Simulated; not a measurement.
Total energies of W(C5H4Me)2H2 (C12H16W) from the program at CAM-B3LYP-D4/def2-TZVP, gas phase (1 Eh = 27.2114 eV = 2625.5 kJ/mol). The reference geometry is relaxed at PBE-D4/def2-SVP.

| state | geometry | energy (Eh) |
| --- | --- | --- |
| charge 0 singlet | reference | -533.88491 |
| charge 1 doublet | reference | -533.66165 |
| charge -1 doublet | reference | -533.82923 |
| charge 0 triplet | relaxed at PBE-D4/def2-SVP | -533.81287 |
| free W atom (quintet) | – | -66.86704 |
| free C atom (triplet) | – | -37.83702 |
| free H atom (doublet) | – | -0.49881 |

In the def2 sets W takes a core potential; there is no spin–orbit coupling. Single mean-field runs in def2-TZVP are fitted with def2-universal-jkfit.

Task: Work out the vertical ionisation energy to the doublet.

Result: E(charge 1 doublet) − E(charge 0 singlet) = -533.66165 − (-533.88491) = 0.22326 Eh = 6.08 eV. For comparison, −ε of the highest occupied level is 5.89 eV at this level, 0.19 eV less.

Task: Work out the vertical electron affinity, to the doublet.

Result: E(charge 0 singlet) − E(charge -1 doublet) = -533.88491 − (-533.82923) = -0.05568 Eh = -1.52 eV; negative, so the extra electron isn't bound. The basis lacks diffuse functions, which makes affinities too small.

Task: Give the fundamental gap IE − EA, the Mulliken electronegativity (IE + EA)/2 and the hardness (IE − EA)/2.

Result: From the values in Eh: IE − EA = 0.22326 − (-0.05568) = 0.27894 Eh = 7.59 eV; (IE + EA)/2 = 2.28 eV; (IE − EA)/2 = 3.80 eV. The HOMO–LUMO gap of the same run is 7.03 eV, 0.56 eV smaller than the fundamental gap.

Task: Which of the charge 0 states is lowest, and how far above it are the others?

Result: The singlet. triplet: -533.81287 − (-533.88491) = 0.07204 Eh = 189.1 kJ/mol.

Task: What is the binding energy per atom against free atoms?

Result: Atoms: 1 × (-66.86704) + 12 × (-37.83702) + 16 × (-0.49881) = -528.89224 Eh. Binding: -528.89224 − (-533.88491) = 4.99267 Eh = 135.86 eV, or 4.68 eV for each of 29 atoms (no zero-point energy, no counterpoise term).

At CAM-B3LYP-D4/def2-TZVP the highest occupied level of the charge -1 doublet lies above zero (up to 1.98 eV). By energy differences it is unbound by 1.52 eV (vertical, against the charge 0 singlet, at CAM-B3LYP-D4/def2-TZVP) and held by the finite basis.

Time and hardware: 4 timed runs behind this (CAM-B3LYP-D4/def2-TZVP single point; inputs of 29 atoms) took 3.8 to 10 s of wall time each, on one NVIDIA H100 GPU, with 2 threads of AMD EPYC 7R13. Launch command: `dft run in.yaml --threads 2 --pin off --events-out ev --progress --plain --max-ram 32768MiB --backend cuda --devices 0, --max-vram 18GiB`. The hosts and some GPUs were shared, so the times are rough. The program was a development build.
